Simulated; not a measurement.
Reactions of C₂H₈Sn (`C[CH2][SnH3]`).

Gas-phase electronic energies from the program, PBE0-D4/def2-TZVP geometries. CBS: MP2 limit from def2 TZ/QZ plus the TZ coupled-cluster correction, frozen cores. This one scheme is used for every species. Triplets are unrestricted, without spin–orbit coupling. Elements past krypton have def2 core potentials. For Br, Ga, In, Se, Sn outer-core shells are correlated without core-valence functions, which leaves a few kJ/mol of doubt a bond. Scalar relativity is left out up to krypton. One conformer a species, not always the lowest.

(1) Order these by ΔE at CCSD(T)/CBS, lowest first. (Best estimate.)
A. `C[CH2][SnH3]` + NH₃ → `[NH2][SnH3]` + `CC`
B. `C[CH2][SnH3]` + `[SH][GaH][Cl]` → `C[S][GaH][Cl]` + `[CH3][SnH3]`
C. `C[CH2][SnH3]` + `C[SeH]` → `CC[Se]C` + `[SnH4]`
D. `C[CH2][SnH3]` + `N=CO` → `N=C(O)[CH2][SnH3]` + CH₄
E. `C[CH2][SnH3]` + `[OH][InH2]` → `CC[O][InH2]` + `[SnH4]`
F. `C[CH2][SnH3]` → `[CH3][SnH3]` + `[CH2]` (triplet)
G. `C[CH2][SnH3]` + `O[Si]Br` → `CO[Si]Br` + `[CH3][SnH3]`
H. `C[CH2][SnH3]` + HBr → `[Br][SnH3]` + `CC`

Largest T1 diagnostic: 0.017, for `[OH][InH2]`.

Results:

(1) H (-130.6 kJ/mol), D (-45.0 kJ/mol), A (-12.3 kJ/mol), B (+1.2 kJ/mol), C (+15.5 kJ/mol), G (+39.4 kJ/mol), E (+69.5 kJ/mol), F (+424.4 kJ/mol).

Wall-clock times of runs on species here (2 to 12 atoms): PBE0-D4/def2-TZVP relaxation (20 runs), 0.85 to 82 s each; PBE0-D4/def2-TZVP vibrational analysis (20 runs), 1.7 s to 5.3 min each. They ran on 2 to 4 threads of various AMD EPYC, Arm Neoverse and Intel Xeon processors (where recorded). Some hosts were shared, and the program was a development build.
